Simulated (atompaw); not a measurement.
## hafnium (Hf): variants of one PAW (atompaw) potential

Base potential:

hafnium (Hf), PAW, made with atompaw 4.2.0.5 (LDA (PW92), scalar-relativistic). Core [Xe] 4f14, reference 5d2 6s1 6p0 (charge +1). Waves: 6s (bound): rc 2.55 bohr; 6s channel at 2.5 Ry: rc 2.55 bohr; 6p (bound, empty): rc 3.00 bohr; 6p channel at 1.7 Ry: rc 3.00 bohr; 5d (bound): rc 3.00 bohr; 5d channel at 0.1 Ry: rc 3.00 bohr. Local part: ultrasoft scheme with l = 3 at 1 Ry, radius 2.25 bohr. Core correction: smooth core density matched at 2.65 bohr. Augmentation charge: sinc compensation charge, radius 2.90 bohr; PAW radius 3.00 bohr; waves and projectors: custom rrkj vanderbiltortho.

All-electron outer shells of the reference configuration (LDA (PW92), scalar-relativistic, ld1.x):

| shell | level (eV) | outermost node (bohr) | outermost maximum (bohr) |
| --- | --- | --- | --- |
| 4f | -24.07 | – | 0.45 |
| 6s | -11.25 | 1.36 | 2.75 |
| 5d | -9.48 | 0.67 | 1.67 |
| 6p | -6.52 | 1.64 | 3.57 |

Cutoffs, loose and tight: the cutoffs (Ry, on a coarse ladder) from which the occupation-weighted sum of valence levels, in a spherical-Bessel basis at the reference potential, stays within 10 and 1 mRy of its value at 400 Ry. They see the waves, projectors and local potential, not the compensation charge or the core. A dash means not determined.

A true bound ghost makes a file unfit for plane-wave use even where its test errors are small: the radial tests pick states by their node count and pass the ghost by.

```csv
change,outcome,"cutoff, loose","cutoff, tight",bound ghosts
base,generated,10 Ry,12 Ry,none
"all radii scaled by about 0.75 (s 1.90, p 2.24, d 2.24 bohr); local potential ultrasoft scheme with l = 3 at 1 Ry, radius 1.68 bohr; augmentation sinc compensation charge, radius 2.16 bohr; PAW radius 2.24 bohr; waves and projectors: custom rrkj vanderbiltortho; core correction smooth core density matched at 1.98 bohr",failed: atompaw: The overlap operator has at least one negative eigenvalue!,–,–,–
"all radii scaled by about 0.82 (s 2.10, p 2.46, d 2.46 bohr); local potential ultrasoft scheme with l = 3 at 1 Ry, radius 1.84 bohr; augmentation sinc compensation charge, radius 2.38 bohr; PAW radius 2.46 bohr; waves and projectors: custom rrkj vanderbiltortho; core correction smooth core density matched at 2.18 bohr",failed: atompaw: The overlap operator has at least one negative eigenvalue!,–,–,–
"all radii scaled by about 0.92 (s 2.34, p 2.76, d 2.76 bohr); local potential ultrasoft scheme with l = 3 at 1 Ry, radius 2.06 bohr; augmentation sinc compensation charge, radius 2.66 bohr; PAW radius 2.76 bohr; waves and projectors: custom rrkj vanderbiltortho; core correction smooth core density matched at 2.44 bohr",generated,12 Ry,15 Ry,"s, p"
"all radii scaled by about 1.07 (s 2.72, p 3.20, d 3.20 bohr); local potential ultrasoft scheme with l = 3 at 1 Ry, radius 2.40 bohr; augmentation sinc compensation charge, radius 3.08 bohr; PAW radius 3.20 bohr; waves and projectors: custom rrkj vanderbiltortho; core correction smooth core density matched at 2.82 bohr",generated,8 Ry,10 Ry,none
"all radii scaled by about 1.13 (s 2.88, p 3.38, d 3.38 bohr); local potential ultrasoft scheme with l = 3 at 1 Ry, radius 2.54 bohr; augmentation sinc compensation charge, radius 3.28 bohr; PAW radius 3.38 bohr; waves and projectors: custom rrkj vanderbiltortho; core correction smooth core density matched at 3.00 bohr",generated,8 Ry,10 Ry,none
"all radii scaled by about 1.20 (s 3.06, p 3.60, d 3.60 bohr); local potential ultrasoft scheme with l = 3 at 1 Ry, radius 2.70 bohr; augmentation sinc compensation charge, radius 3.48 bohr; PAW radius 3.60 bohr; waves and projectors: custom rrkj vanderbiltortho; core correction smooth core density matched at 3.18 bohr",generated,8 Ry,8 Ry,none
"all radii scaled by about 1.27 (s 3.24, p 3.80, d 3.80 bohr); local potential ultrasoft scheme with l = 3 at 1 Ry, radius 2.86 bohr; augmentation sinc compensation charge, radius 3.68 bohr; PAW radius 3.80 bohr; waves and projectors: custom rrkj vanderbiltortho; core correction smooth core density matched at 3.36 bohr",generated,6 Ry,8 Ry,none
```

Reading the sweep of the scale of all radii (base = 1) (base included, trends over the rows without a ghost): The loose cutoff falls from 10 Ry at 1 to 6 Ry at 1.27. A larger radius leaves more room for a smooth pseudo-wave, so fewer plane waves are needed; a smaller one forces it to follow the all-electron wave where it bends sharply. Bound ghosts are found at 0.92. The generation fails at 0.75, 0.82.

Timing: 6 timed runs behind this (2 unconverged or failed) lasted 8.5 to 9 s of wall time each (median 8.8 s), on one thread (processor not recorded).
